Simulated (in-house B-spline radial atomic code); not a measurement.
Checks on a self-consistent run for Th²⁺, [Xe] 4f14 5d10 6s1 6p6 6d1 7s2. Method: Dirac-Hartree-Fock, average of configuration, Fermi nucleus of rms radius 5.7848 fm. Calculated with a radial B-spline atomic code at the basis-set limit.

```tsv
orbital	q	ε (Eh)	<1/r>	<r²>	small-component weight
1s1/2	2	-4059.22100	117.798	0.000278625	0.12093
2s1/2	2	-759.33896	29.6545	0.00411736	0.028398
2p1/2	2	-730.68851	29.5685	0.0028573	0.028496
2p3/2	4	-604.37696	22.2037	0.00402206	0.02432
3s1/2	2	-193.89417	10.8262	0.0265766	0.0097322
3p1/2	2	-180.92315	10.7223	0.0239822	0.009673
3p3/2	4	-151.68131	8.78744	0.0301032	0.0084639
3d3/2	4	-131.09643	8.66991	0.022728	0.0083186
3d5/2	6	-125.14399	8.26967	0.024365	0.008008
4s1/2	2	-50.97280	4.62045	0.123998	0.0034718
4p1/2	2	-45.13186	4.50987	0.124247	0.0033733
4p3/2	4	-37.49804	3.86741	0.151258	0.0029422
4d3/2	4	-28.10693	3.67812	0.152	0.0027236
4d5/2	6	-26.68408	3.53869	0.160842	0.0026096
4f5/2	6	-14.31710	3.24877	0.157927	0.0022462
4f7/2	8	-13.95894	3.19645	0.162437	0.0021994
5s1/2	2	-12.33211	2.00348	0.551354	0.0010476
5p1/2	2	-10.02114	1.89837	0.601386	0.00096623
5p3/2	4	-8.27373	1.67076	0.72783	0.00082746
5d3/2	4	-4.74193	1.45015	0.938429	0.00064851
5d5/2	6	-4.47712	1.39943	0.994795	0.00061452
6s1/2	1	-2.79684	0.856681	2.68263	0.00026067
6p1/2	2	-1.95513	0.774624	3.19676	0.00021778
6p3/2	4	-1.62319	0.679776	3.97933	0.00017409
6d3/2	0.4	-0.81569	0.50261	7.18258	9.844e-05
6d5/2	0.6	-0.79405	0.485779	7.60675	9.2164e-05
7s1/2	2	-0.68848	0.369764	13.6031	6.0952e-05
```

Electron-electron repulsion V_ee = 9409.0896 hartree.

Question: What total energy follows from the eigenvalues?

Answer: The eigenvalues count the repulsion twice, so E = Σqε - V_ee = -17098.934 - 9409.090 = -26508.023 hartree; the run printed -26508.023.

Question: Does the Dirac virial theorem hold?

Answer: For a point nucleus E = -2c²Σq·w, with w the small-component weight. Here Σq·w = 0.70523 and c = 137.0360, so the ratio E/(-2c²Σq·w) is 1.000804; the finite nucleus accounts for the departure from 1.

Question: What diamagnetic shielding (Lamb formula) and susceptibility (Langevin formula) do the radii give?

Answer: σ = (α²/3)Σq<1/r> = 755.181/(3·137.036²) = 13405 ppm, and χ = -0.79199×10⁻⁶·Σq<r²> = -63.35×10⁻⁶ cm³/mol with Σq<r²> = 79.987 bohr². Both are non-relativistic formulas without the paramagnetism of open shells; for so heavy an element the full relativistic shielding is larger by tens of per cent and can be twice as large.

The calculation behind this took 2 s of wall time on one thread (processor not recorded).
